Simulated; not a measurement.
Values are calculated unless marked as measured or tabulated.
Cm52+, 44 electrons, occupied as [Kr] 4d8. Level of theory: scalar-relativistic Kohn-Sham, PBE, spin-unpolarised, spherical densities, point nucleus (a radial shooting solver on a logarithmic mesh with Libxc functionals).

Normalised radial functions P(r) = r R(r), r in bohr:

r	3d	4p
0.0008425	0.0001	0.0111
0.001063	0.0002	0.0160
0.001351	0.0003	0.0234
0.001717	0.0005	0.0342
0.002183	0.0010	0.0497
0.002775	0.0019	0.0721
0.0035	0.0035	0.1028
0.004449	0.0065	0.1473
0.005656	0.0121	0.2089
0.00719	0.0225	0.2923
0.00914	0.0414	0.4009
0.01162	0.0752	0.5353
0.01465	0.1321	0.6833
0.01863	0.2314	0.8360
0.02368	0.3939	0.9496
0.0301	0.6464	0.9619
0.03827	1.0122	0.7964
0.04826	1.4763	0.4098
0.06135	2.0291	-0.2115
0.07799	2.5461	-0.9019
0.09915	2.8535	-1.3386
0.126	2.7800	-1.1505
0.159	2.2991	-0.2454
0.2021	1.5302	1.0834
0.2569	0.7817	2.0503
0.3266	0.2866	2.0764
0.4151	0.0692	1.3417
0.5236	0.0107	0.5694
0.6656	0.0008	0.1395
0.8461	0.0000	0.0179

3d: eigenvalue -6638.7 eV, 0 radial nodes, <r> = 0.129 bohr, 90 % of the charge inside 0.199 bohr. 4p: eigenvalue -3513.5 eV, 2 radial nodes at r = 0.0569, 0.166 bohr, <r> = 0.296 bohr, 90 % of the charge inside 0.423 bohr.

Time and hardware: the calculation behind this needed 0.14 s of wall time on one thread (processor not recorded).
